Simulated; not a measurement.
Reactions of CH$_{7}$BOSi, SMILES `BO[SiH2]C`.

Gas-phase electronic energies from the program, PBE0-D4/def2-TZVP geometries. CCSD(T)/CBS is the MP2 limit (def2-TZVPP, def2-QZVPP) plus CCSD(T) − MP2 in def2-TZVPP, frozen cores. This one scheme is used for every species. DFT in def2-TZVPP. B3LYP here is the variant with VWN-RPA as its local correlation; programs differ in this. For Se outer-core shells are correlated without core-valence functions, which leaves a few kJ/mol of doubt a bond. Scalar relativity is left out up to krypton. Each species was taken in one conformer, which may not be the lowest.

| reaction | CCSD(T)/CBS(def2) (kJ/mol) |
| --- | --- |
| `BO[SiH2]C` + `S[SiH](Cl)Cl` → `C[SiH2]S[SiH](Cl)Cl` + `BO` | 16 |
| `BO[SiH2]C` + `C=C=N` → `BN=C=C` + `C[SiH2]O` | 18 |
| `BO[SiH2]C` + `O[SiH](O)[SiH3]` → `BO[SiH](O)[SiH3]` + `C[SiH2]O` | 4 |
| `BO[SiH2]C` + `CBN` → `CBN[SiH2]C` + `BO` | ? |
| `BO[SiH2]C` + `B[SeH]` → `B[Se]C` + `BO[SiH3]` | 49 |
| `BO[SiH2]C` + `FCS` → `C[SiH2]SCF` + `BO` | ? |
| `BO[SiH2]C` + `[SiH3]S` → `C[SiH2][SiH2]S` + `BO` | ? |
| `BO[SiH2]C` + `BC(O)[SiH3]` → `BC([SiH3])OC` + `BO[SiH3]` | 93 |
| `BO[SiH2]C` + `C#CSS` → `C#CSS[SiH2]C` + `BO` | 25 |
| `BO[SiH2]C` + `CC(C)N` → `BNC(C)C` + `C[SiH2]O` | -14 |

Q: Fill in the missing values. (An estimate is asked.)

A: The calculation gave: `BO[SiH2]C` + `CBN` → `CBN[SiH2]C` + `BO`: +45.4 kJ/mol; `BO[SiH2]C` + `FCS` → `C[SiH2]SCF` + `BO`: +28.6 kJ/mol; `BO[SiH2]C` + `[SiH3]S` → `C[SiH2][SiH2]S` + `BO`: +87.2 kJ/mol.

Largest T1 diagnostic: 0.017, for `BN=C=C`.

Wall times of runs on species here (5 to 15 atoms): PBE0-D4/def2-TZVPP single point (24 runs), 0.6 to 4.1 s each on 2 to 4 threads, plus one NVIDIA H100 GPU for 2 of the runs; PBE0-D4/def2-TZVP vibrational analysis (19 runs), 13 s to 3.6 min each on 2 to 4 threads, plus one NVIDIA H100 GPU for one of the runs. They ran on various AMD EPYC and Arm Neoverse processors (where recorded). Some hosts and some GPUs were shared, and the program was a development build.
